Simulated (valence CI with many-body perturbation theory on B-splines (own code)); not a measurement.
## E1 line list for Es LXXXV

Calculated by configuration interaction combined with many-body perturbation theory (CI+MBPT): five valence electrons over a frozen Dirac-Fock core [Ne], radial functions for each j: 11 s, 11 p, 10 d, 8 f, 5 g, 2 h, with the one-electron correlation potential Σ1 (screened to all orders), the two-electron term Σ2, the three-electron term Σ3, Breit, model QED; selected single and double excitations, second order for the rest, scaled by the run's own slope (own B-spline code, finite nucleus).

The last digits are not significant, and no measured levels were compared; by estimate large intervals hold to a few tenths of a per cent, small ones and those within an open d or f shell to about a per cent. Among the levels kept, up to 3500 cm⁻¹ of a level comes from second order outside the variational space, and about a tenth of that is noise between levels of different J, which matters for small intervals.

Lines 201 to 250 of 596 in falling wavelength, among levels below 4184.8 eV, chosen from the strongest by gf and those to the six lowest levels. Wavelengths and rates use the calculated energies. Electric multipoles are in the length gauge, E1 and E2 with the static RPA response of the core. Weak lines are less certain than strong ones. Lines between different terms over intervals too small for the method are left out, as are lines whose strength nearly cancels. The highest levels of a list are the least certain.

Levels are named by their leading jj configuration (3d3/2^4 stands for four electrons in 3d with j = 3/2), which in mixed levels can hold well under half, so a name can repeat and another be missing. Letters in brackets count levels of one name in rising energy.

```csv
λ vac (nm),Upper,Lower,A (s⁻¹),S (a.u.) with core polarisation,S without
1.766,(3s 3p1/2^2 3d3/2 3d5/2) J=5/2 [b],(3s 3p1/2^2 3p3/2 3d3/2) J=5/2 [a],3.79e+11,6.18e-03,6.24e-03
1.745,(3s^2 3p1/2 3p3/2 3d5/2) J=1/2,(3s^2 3p1/2 3p3/2^2) J=3/2,1.95e+11,1.02e-03,1.03e-03
1.472,(3s^2 3p1/2 3p3/2^2) J=5/2,(3s^2 3p1/2^2 3d5/2) J=5/2,5.73e+08,5.42e-06,5.48e-06
1.057,(3s^2 3p1/2 3p3/2^2) J=5/2,(3s^2 3p1/2^2 3d3/2) J=3/2,1.15e+10,4.03e-05,4.08e-05
0.8490,(3s 3p1/2^2 3p3/2 3d3/2) J=7/2,(3s^2 3p1/2^2 3d5/2) J=5/2,9.86e+10,2.38e-04,2.41e-04
0.8365,(3s 3p1/2^2 3p3/2 3d3/2) J=3/2 [b],(3s^2 3p1/2^2 3d5/2) J=5/2,1.19e+10,1.38e-05,1.39e-05
0.8339,(3s^2 3p1/2 3d3/2^2) J=5/2,(3s^2 3p1/2^2 3d5/2) J=5/2,1.47e+10,2.52e-05,2.55e-05
0.8128,(3s 3p1/2^2 3p3/2 3d3/2) J=5/2 [b],(3s^2 3p1/2^2 3d5/2) J=5/2,6.81e+09,1.08e-05,1.09e-05
0.7790,(3s^2 3p1/2 3d3/2^2) J=3/2,(3s^2 3p1/2^2 3d5/2) J=5/2,1.59e+10,1.49e-05,1.50e-05
0.7230,(3s 3p1/2 3p3/2^2 3d5/2) J=7/2 [a],(3s^2 3p1/2 3p3/2 3d5/2) J=5/2 [b],2.56e+12,3.81e-03,3.86e-03
0.7137,(3s 3p1/2 3p3/2^2 3d5/2) J=7/2 [a],(3s^2 3p1/2 3p3/2 3d5/2) J=5/2 [a],1.03e+12,1.48e-03,1.50e-03
0.7125,(3s 3p1/2 3p3/2^2 3d3/2) J=5/2 [b],(3s^2 3p1/2 3p3/2 3d3/2) J=3/2 [c],3.35e+12,3.58e-03,3.62e-03
0.7124,(3s 3p1/2 3p3/2^2 3d5/2) J=9/2 [b],(3s^2 3p1/2 3p3/2 3d5/2) J=7/2 [b],3.14e+12,5.60e-03,5.66e-03
0.7089,(3s 3p1/2 3p3/2^3) J=3/2 [a],(3s^2 3p1/2 3p3/2^2) J=1/2,4.21e+11,2.96e-04,2.99e-04
0.7060,(3s 3p1/2 3p3/2^2 3d3/2) J=1/2 [a],(3s^2 3p1/2 3p3/2 3d3/2) J=1/2 [a],5.85e+12,2.03e-03,2.05e-03
0.7058,(3s 3p1/2 3p3/2^2 3d5/2) J=1/2 [b],(3s^2 3p1/2 3p3/2 3d5/2) J=3/2 [b],5.38e+12,1.87e-03,1.89e-03
0.7058,(3s 3p1/2 3p3/2^2 3d5/2) J=9/2 [a],(3s^2 3p1/2 3p3/2 3d5/2) J=7/2 [a],7.31e+12,1.27e-02,1.28e-02
0.7053,(3s 3p1/2 3p3/2^2 3d3/2) J=5/2 [a],(3s^2 3p1/2 3p3/2 3d3/2) J=3/2 [b],2.58e+12,2.68e-03,2.71e-03
0.7041,(3s 3p1/2 3p3/2^2 3d3/2) J=5/2 [c],(3s^2 3p1/2 3p3/2 3d3/2) J=3/2 [c],1.85e+12,1.91e-03,1.94e-03
0.7034,(3s 3p1/2 3p3/2^2 3d5/2) J=7/2 [a],(3s^2 3p1/2 3p3/2 3d5/2) J=7/2 [a],5.23e+12,7.18e-03,7.26e-03
0.7031,(3s 3p1/2 3p3/2^2 3d3/2) J=7/2 [b],(3s^2 3p1/2 3p3/2 3d3/2) J=5/2 [b],1.87e+12,2.56e-03,2.59e-03
0.7026,(3s 3p1/2 3p3/2^2 3d3/2) J=3/2 [a],(3s^2 3p1/2 3p3/2 3d3/2) J=3/2 [a],3.66e+12,2.51e-03,2.54e-03
0.7018,(3s 3p1/2 3p3/2^2 3d3/2) J=3/2 [e],(3s^2 3p1/2 3p3/2 3d3/2) J=1/2 [b],4.15e+12,2.83e-03,2.87e-03
0.7016,(3p1/2^2 3p3/2^2 3d3/2) J=7/2,(3s 3p1/2^2 3p3/2 3d3/2) J=5/2 [b],2.92e+12,3.98e-03,4.02e-03
0.7013,(3s 3p1/2 3p3/2^2 3d3/2) J=5/2 [a],(3s^2 3p1/2 3p3/2 3d3/2) J=5/2 [a],2.21e+12,2.25e-03,2.28e-03
0.7000,(3s 3p1/2 3p3/2^2 3d5/2) J=7/2 [b],(3s^2 3p1/2 3p3/2 3d5/2) J=7/2 [b],9.22e+11,1.25e-03,1.26e-03
0.6996,(3s 3p1/2 3p3/2^3) J=3/2 [a],(3s^2 3p1/2 3p3/2^2) J=5/2,3.72e+11,2.51e-04,2.54e-04
0.6987,(3s 3p1/2 3p3/2^2 3d5/2) J=11/2,(3s^2 3p1/2 3p3/2 3d5/2) J=9/2,5.92e+12,1.20e-02,1.21e-02
0.6987,(3s 3p1/2 3p3/2^2 3d5/2) J=1/2 [a],(3s^2 3p1/2 3p3/2 3d5/2) J=3/2 [a],7.46e+12,2.51e-03,2.54e-03
0.6986,(3s 3p1/2^2 3p3/2 3d3/2) J=5/2 [a],(3s^2 3p1/2^2 3d3/2) J=3/2,1.10e+11,1.11e-04,1.13e-04
0.6978,(3s 3p1/2 3p3/2^2 3d5/2) J=9/2 [b],(3s^2 3p1/2 3p3/2 3d5/2) J=9/2,4.19e+12,7.03e-03,7.11e-03
0.6978,(3s 3p1/2 3p3/2^2 3d5/2) J=7/2 [b],(3s^2 3p1/2 3p3/2 3d5/2) J=5/2 [b],2.90e+12,3.89e-03,3.94e-03
0.6976,(3s 3p1/2^2 3p3/2 3d3/2) J=3/2 [a],(3s^2 3p1/2^2 3d3/2) J=3/2,8.29e+11,5.56e-04,5.61e-04
0.6970,(3s 3p1/2^2 3p3/2 3d5/2) J=5/2,(3s^2 3p1/2^2 3d5/2) J=5/2,3.01e+12,3.02e-03,3.05e-03
0.6967,(3s 3p1/2^2 3p3/2^2) J=5/2,(3s^2 3p1/2^2 3p3/2) J=3/2,4.38e+12,4.38e-03,4.43e-03
0.6963,(3s 3p1/2 3p3/2^2 3d3/2) J=5/2 [a],(3s^2 3p1/2 3p3/2 3d3/2) J=3/2 [a],3.50e+12,3.50e-03,3.54e-03
0.6958,(3s 3p1/2 3p3/2^2 3d5/2) J=9/2 [c],(3s^2 3p1/2 3p3/2 3d5/2) J=7/2 [b],6.59e+12,1.10e-02,1.11e-02
0.6957,(3s 3p1/2^2 3p3/2 3d3/2) J=1/2 [a],(3s^2 3p1/2^2 3d3/2) J=3/2,1.19e+11,3.96e-05,4.00e-05
0.6947,(3s 3p1/2 3p3/2^2 3d3/2) J=7/2 [a],(3s^2 3p1/2 3p3/2 3d3/2) J=5/2 [a],1.01e+13,1.33e-02,1.35e-02
0.6939,(3s 3p1/2 3p3/2^2 3d3/2) J=5/2 [e],(3s^2 3p1/2 3p3/2 3d3/2) J=3/2 [c],5.12e+12,5.07e-03,5.13e-03
0.6937,(3s 3p1/2 3p3/2^2 3d3/2) J=7/2 [c],(3s^2 3p1/2 3p3/2 3d3/2) J=5/2 [b],1.30e+13,1.71e-02,1.73e-02
0.6937,(3s 3p1/2 3p3/2^2 3d5/2) J=3/2 [b],(3s^2 3p1/2 3p3/2 3d5/2) J=5/2 [b],3.70e+12,2.44e-03,2.46e-03
0.6937,(3s 3p1/2 3p3/2^3) J=3/2 [a],(3s^2 3p1/2 3p3/2^2) J=3/2,1.29e+13,8.52e-03,8.61e-03
0.6935,(3s 3p1/2 3p3/2^2 3d3/2) J=9/2,(3s^2 3p1/2 3p3/2 3d3/2) J=7/2,1.09e+13,1.79e-02,1.81e-02
0.6932,(3s 3p1/2^2 3p3/2 3d5/2) J=7/2 [a],(3s^2 3p1/2^2 3d5/2) J=5/2,5.13e+11,6.75e-04,6.82e-04
0.6931,(3s 3p1/2 3p3/2^2 3d5/2) J=5/2 [d],(3s^2 3p1/2 3p3/2 3d5/2) J=3/2 [b],2.39e+12,2.35e-03,2.38e-03
0.6930,(3s 3p1/2 3p3/2 3d3/2^2) J=3/2 [g],(3s^2 3p1/2 3d3/2^2) J=3/2,7.03e+12,4.62e-03,4.67e-03
0.6929,(3s 3p1/2 3p3/2^2 3d5/2) J=7/2 [c],(3s^2 3p1/2 3p3/2 3d5/2) J=5/2 [b],6.40e+12,8.41e-03,8.50e-03
0.6918,(3s 3p1/2 3p3/2^2 3d5/2) J=3/2 [c],(3s^2 3p1/2 3p3/2 3d5/2) J=1/2,7.50e+12,4.90e-03,4.95e-03
0.6917,(3s 3p1/2 3p3/2^2 3d3/2) J=3/2 [f],(3s^2 3p1/2 3p3/2 3d3/2) J=3/2 [c],2.05e+12,1.34e-03,1.35e-03
```

The calculation behind this needed 2.5 min of wall time on one thread of Arm Neoverse V1. The host was shared with other jobs, which can slow a run.
